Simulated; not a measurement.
Final energies of [H3O3Si]+ in kcal/mol relative to the state "singlet", each level at its own relaxed geometry (unnamed code in def2-TZVP; open shells unrestricted; singlets unrestricted at PBE, unrestricted at r2SCAN, unrestricted at B3LYP (VWN5), unrestricted at PBE0). Saddle points were followed down their imaginary modes. A star marks a level that ends at another structure (bonds, symmetry or shape) than PBE0. These are local relaxations, not a global search.

The multiplicity alone is fixed; the levels may sit in different spatial states of the open shells.

The structure taken as zero, at PBE0/def2-TZVP:

```xyz
7

O     -1.2107    -0.9745    -0.6797
Si    -0.0541    -0.1396    -0.0473
O     -0.2507     1.4011     0.1458
O      1.1994    -0.9916     0.3251
H     -2.0630    -0.6353    -0.9768
H      0.3445     2.0643     0.5111
H      2.0345    -0.7245     0.7218
```
Charge +1, spin multiplicity 1.

| state | ends at PBE0 as | PBE | r2SCAN | B3LYP (VWN5) | PBE0 |
|---|---|---|---|---|---|
| singlet | bonds of the start (Cs) | 0.0 | 0.0 | 0.0 | 0.0 |
| triplet | bonds of the start (Cs) | 84.8* | 88.3* | 94.5 | (withheld) |

**Question.** Estimate the withheld PBE0 energies.

**Answer.** 
- triplet, PBE0: 95.2

* triplet, PBE: same bonds (Cs); against PBE0: O–Si 1.67/1.68 against 1.58/1.70 Å; sorted bond angles differing by up to 20°; H–O–Si–O torsions 53/124/125/129° against 93/136/160°, perhaps another electronic state.
* triplet, r2SCAN: same bonds (C3v); against PBE0: O–Si 1.65 against 1.58/1.70 Å; sorted bond angles differing by up to 18°; H–O–Si–O torsions 128° against 93/136/160°, perhaps another electronic state.
